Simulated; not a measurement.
Reactions of C2H10GeSi, SMILES `[SiH3]C[CH2][GeH3]`.

Computed with an electronic-structure code on PBE0-D4/def2-TZVP structures; ΔE is electronic, products minus reactants. CCSD(T)/CBS adds triple-zeta CCSD(T) − MP2 to the extrapolated MP2 energy (def2 sets, frozen cores). This one scheme is used for every species, atoms too. No spin–orbit coupling; open shells (•) take unrestricted orbitals. Spin–orbit coupling would lower the free atoms: a little for C, Si; clearly for Ge. Elements past krypton have def2 core potentials. Bonds to Ge, In are less sure, by a few kJ/mol each and by 10 to 20 or more in all where they break to atoms, as the def2 sets lack core-valence functions. Scalar relativity is left out up to krypton. One conformer a species, not always the lowest.

Order these by ΔE at CCSD(T)/CBS, lowest first. (Estimate.)
A. `[SiH3]C[CH2][GeH3]` → 2 C• + Ge• + 10 H• + Si•
B. `[SiH3]C[CH2][GeH3]` + `OBF` → `FB[O][GeH3]` + `CC[SiH3]`
C. `[SiH3]C[CH2][GeH3]` + `BCS` → `BCSC[SiH3]` + `[CH3][GeH3]`
D. `[SiH3]C[CH2][GeH3]` + `N[SiH3]` → `[SiH3]N[CH2][GeH3]` + `C[SiH3]`
E. `[SiH3]C[CH2][GeH3]` + `OC[SiH2]S` → `[SiH3]OC[SiH2]S` + `C[CH2][GeH3]`
F. `[SiH3]C[CH2][GeH3]` → `[CH3][GeH]([CH3])[SiH3]`
G. `[SiH3]C[CH2][GeH3]` + `[Cl][InH][Cl]` → `[Cl][In]([Cl])[GeH3]` + `CC[SiH3]`

E (-22.8 kcal/mol), G (-20.0 kcal/mol), F (-15.1 kcal/mol), B (-9.4 kcal/mol), C (-2.8 kcal/mol), D (+8.2 kcal/mol), A (+1101.7 kcal/mol).

Largest T1 diagnostic: 0.013, for `OBF`.

Wall times of runs on species here (4 to 14 atoms): PBE0-D4/def2-TZVP relaxation (16 runs), 2.9 to 80 s each on 2 to 4 threads, plus one NVIDIA H100 GPU for 2 of the runs; PBE0-D4/def2-TZVP vibrational analysis (13 runs), 15 s to 4.9 min each on 2 to 4 threads. They ran on various AMD EPYC and Arm Neoverse processors (where recorded). Some hosts and some GPUs were shared, so the times are rough. The program was a development build.
